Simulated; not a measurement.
Values are calculated unless marked as measured or tabulated.
How relativity changes the ionisation of the rutherfordium ion Rf+ ([Rn] 5f14 6d1 7s2) to Rf2+ ([Rn] 5f14 7s2). Spin-unpolarised spherical Kohn-Sham, PBE, point nucleus unless stated (finite: rms radius 5.9532 fm), a radial shooting solver on a logarithmic mesh with Libxc functionals. A level marked "c x" has the speed of light scaled by that factor and shares open shells by 2j + 1; other Dirac levels either fill j = l - 1/2 first or share by 2j + 1.

level,E(Rf+) (hartree),E(Rf2+) (hartree),IE (eV),HOMO,<r> HOMO (bohr)
non-rel.,-34341.3678,-34340.7528,16.734,7s,3.623
scalar-rel.,-38524.5847,-38524.0821,13.674,6d,2.451
"scalar-rel., finite nucleus",-38460.6832,-38460.1796,13.704,6d,2.449
"Dirac, 2j+1 shares",-38778.7420,-38778.2391,13.683,6d5/2,2.532
"Dirac, low j first",-38778.7662,-38778.2391,14.343,6d3/2,2.366
"Dirac, 2j+1 shares, finite nucleus",-38712.7745,-38712.2706,13.713,6d5/2,2.530
"Dirac, c x 2",-35178.2391,-35177.6504,16.020,7s1/2,3.503
"Dirac, c x 3",-34698.8927,-34698.2893,16.420,7s1/2,3.572
"Dirac, c x 5",-34467.6233,-34467.0124,16.622,7s1/2,3.605

NIST Atomic Spectra Database: 14.35 eV (theoretical). The relativistic part of the total energy of Rf+ is -4371 hartree (Dirac, 2j+1 shares, finite nucleus), 13 % of the non-relativistic value. Spin polarisation and multiplet splitting of open shells are left out at every level.

Beside tabulated values, note that relativity, absent from the non-relativistic runs, is large for the heavy elements, and spin-unpolarised runs miss the spin-polarisation part of the exchange energy of open shells, and scalar-relativistic runs lack spin-orbit coupling.

Time and hardware: 18 timed runs behind this needed 0.14 to 0.23 s of wall time each (median 0.21 s), on one thread (processor not recorded).
